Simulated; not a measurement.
Reactions of ClFMoOS (`[O]=[Mo]([F])(=[S])[Cl]`).

Calculated with an electronic-structure code (gas phase, PBE0-D4/def2-TZVP geometries, no zero-point term in ΔE). CCSD(T)/CBS is the MP2 limit (def2-TZVPP, def2-QZVPP) plus CCSD(T) − MP2 in def2-TZVPP, frozen cores. This one scheme is used for every species. DFT in def2-TZVPP. Elements past krypton have def2 core potentials. For Mo outer-core shells are correlated without core-valence functions, which leaves a few kJ/mol of doubt a bond. Each species was taken in one conformer, which may not be the lowest.

| reaction | PBE-D4 (kcal/mol) | B2PLYP (kcal/mol) |
| --- | --- | --- |
| `[O]=[Mo]([F])(=[S])[Cl]` + `CO[SiH](O)Cl` → `[O]=[Mo]([OH])([F])=[S]` + `CO[SiH](Cl)Cl` | 7.0 | 10.7 |
| `[O]=[Mo]([F])(=[S])[Cl]` + CH₄ → `[CH3][Mo](=[O])([F])=[S]` + HCl | 32.6 | 34.1 |
| `[O]=[Mo]([F])(=[S])[Cl]` + NH₃ → `[NH2][Mo](=[O])(=[S])[Cl]` + H–F | 9.1 | 9.1 |
| `[O]=[Mo]([F])(=[S])[Cl]` + NH₃ → `[NH2][Mo](=[O])([F])=[S]` + HCl | 11.0 | 12.4 |
| `[O]=[Mo]([F])(=[S])[Cl]` + H₂O → `[O]=[Mo]([OH])([F])=[S]` + HCl | 6.9 | 8.1 |
| `[O]=[Mo]([F])(=[S])[Cl]` + HCl → `[O]=[Mo](=[S])([Cl])[Cl]` + H–F | -2.1 | -3.5 |
| `[O]=[Mo]([F])(=[S])[Cl]` + H–F → `[O]=[Mo]([F])([F])=[S]` + HCl | 1.7 | 3.0 |
| `[O]=[Mo]([F])(=[S])[Cl]` + H₂O → `[O]=[Mo]([OH])(=[S])[Cl]` + H–F | 4.7 | 4.5 |
| `[O]=[Mo]([F])(=[S])[Cl]` + CH₄ → `[CH3][Mo](=[O])(=[S])[Cl]` + H–F | 31.2 | 31.2 |

(1) Give the CCSD(T)/CBS values in the same order. (Best estimate.)

Largest T1 diagnostic: 0.025, for `[CH3][Mo](=[O])([F])=[S]`, so its coupled-cluster energy is less sure.

Results:

(1) Computed: 10.3, 30.5, 5.9, 11.3, 9.1, -5.5, 5.1, 3.2, 25.8 kcal/mol.

Wall times of runs on species here (2 to 10 atoms): CCSD(T)/def2-QZVPP single point (5 runs), 0.75 to 10 s each on 2 threads; CCSD(T)/def2-TZVPP single point (16 runs), 0.25 s to 3.8 min each on 2 to 4 threads, plus one NVIDIA H100 GPU for one of the runs. They ran on various AMD EPYC, Arm Neoverse and Intel Xeon processors (where recorded). Some hosts and some GPUs were shared, and the program was a development build.
